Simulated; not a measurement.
PBE against PBE0 for Al(OH)2. Each level is taken at its own relaxed geometries (where no basis is named, def2-TZVP; DFT functionals carry a dispersion term only where D3 is named).

The structure compared is the lowest at PBE0 among those that both levels reach and that pass the checks made (modes over 15 cm⁻¹, clear bonding, no singlet with degenerate open orbitals and, where defined, T1 under 0.022 for singlets or 0.03 for open shells and <S²> within 0.1 of the pure value). Its geometry at PBE0:

```xyz
5

Al     0.0889    -0.9968    -0.0930
O      1.1525    -0.0284    -0.9971
H      1.1730     0.9283    -0.9982
O     -1.1129    -0.4120     0.9555
H     -1.3015     0.5090     1.1329
```
Charge 0, spin multiplicity 2.

```tsv
quantity	PBE	B3LYP (VWN5)	PBE0	PBE − PBE0
quartet above doublet (kcal/mol)	111.7	119.8	117.2	-5.6
mean O–Al bond of the doublet (Å)	1.720	1.704	1.699	+0.021
mean O–H bond of the doublet (Å)	0.969	0.960	0.957	+0.013
highest mode of the doublet (cm⁻¹)	3757	3868	3936	-179
harmonic zero-point energy of the doublet (kcal/mol)	15.55	15.96	16.24	-0.69
```

Energy differences are electronic, without zero-point terms. Open shells are unrestricted. Only some starts were tried; other isomers or loose complexes may lie lower. Modes are matched by rank, not by symmetry. The multiplicity alone is fixed; the levels may sit in different spatial states. 

PBE0 is itself an approximate functional, so these are differences between two approximations. Differences are taken before rounding.
Like structures have the same bonds, angles within 12° and torsions within 30°; open shells and d-metal species must also agree within 0.045 Å and 12 % in the top mode, and such a diatomic may not be both longer by over 0.015 Å and stiffer by over 3 % at one level, to screen out the grossest mismatches of electronic state.
Bonds are judged by distance (1.2 times the sum of covalent radii, 1.32 for bridging hydrogen, 1.5 where pieces are held stiffly; atoms across a flat four-ring of two O, N, S or halogen bridges, and doubly bridged s-block atoms, are not joined).
